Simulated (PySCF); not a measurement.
## Finite-field polarisability of Ca²⁺ (calcium, charge +2)

[Ar], closed-shell 1S. Calculation: PySCF 2.14, in x2c-TZVPPall with one added diffuse shell each of s, p, d type (7s6p4d, 45 functions); scalar relativity by spin-free X2C-1e. Frozen: [Ne]. Energy changes in a uniform field (μhartree):

```csv
axis,F (au),HF,MP2,CCSD,CCSD(T)
x,0.0079,-100.300,-100.204,-100.347,-100.502
x,0.0158,-401.219,-400.837,-401.410,-402.031
```

(1) Derive α along x at CCSD(T) from the two fields.

(2) And the mean polarisability at each level?

## Answers

(1) With ΔE = −αF²/2 − γF⁴/24, α = −(16 ΔE(F) − ΔE(2F))/(6F²) = 3.221 bohr³.

(2) HF 3.214, MP2 3.211, CCSD 3.216, CCSD(T) 3.221 bohr³.
